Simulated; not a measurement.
Species: promethium atom, Pm, charge 0, multiplicity 6.

Total electronic energies in hartree. Frozen core in correlated methods unless marked; unrestricted references for open shells; no spin-orbit coupling. Frozen are the shells of the preceding noble gas and the d and f shells that filled before the atom's block. Past Kr the def2 sets carry scalar-relativistic core potentials. CBS marks a two-point X^-3 extrapolation of the correlation energy; Hartree-Fock from the larger set.

| level | program | energy (Eh) |
|---|---|---|
| HF/def2-QZVPP | unnamed code | -606.52154 |
| BLYP/def2-TZVP | unnamed code | ? |
| B3LYP/def2-TZVP | unnamed code | -608.39799 |
| PBE0/def2-SVP | unnamed code | ? |
| BHLYP/def2-TZVP | unnamed code | -608.09322 |
| HSE06/def2-TZVP | unnamed code | -608.26519 |
| CAM-B3LYP/def2-TZVP | unnamed code | -608.28402 |
| LC-wPBE/def2-TZVP | unnamed code | -608.32211 |
| wB97M-V/def2-TZVP | unnamed code | -608.18919 |
| wB97X-V/def2-TZVP | unnamed code | -608.22432 |
| B2PLYP/def2-TZVP | unnamed code | -607.72760 |
| PBE-QIDH/def2-TZVP | unnamed code | -607.66244 |
| RPA@PBE/def2-QZVPP | unnamed code | -606.75300 |
| MP2/def2-TZVPP | unnamed code | -606.61245 |
| MP2/CBS(def2-TZVPP,def2-QZVPP) | unnamed code | -606.6249 |
| SCS-MP2/def2-TZVPP | unnamed code | ? |
| CCSD/def2-SVP | unnamed code | -606.58760 |
| CCSD/def2-QZVPP | unnamed code | -606.63671 |
| CCSD/CBS(def2-TZVPP,def2-QZVPP) | unnamed code | -606.6402 |
| CCSD(T)/def2-SVP | unnamed code | -606.59287 |
| CCSD(T)/def2-TZVPP | unnamed code | -606.63422 |
| CCSD(T)/def2-QZVPP | unnamed code | -606.64158 |
| CCSD(T)/CBS(def2-TZVPP,def2-QZVPP) | unnamed code | -606.6453 |

### Question
Some entries are withheld; supply them.

### Answer

- BLYP/def2-TZVP, energy (Eh): -608.27769
- PBE0/def2-SVP, energy (Eh): -608.24648
- SCS-MP2/def2-TZVPP, energy (Eh): -606.56920

The program is a quantum-chemistry and plane-wave code.
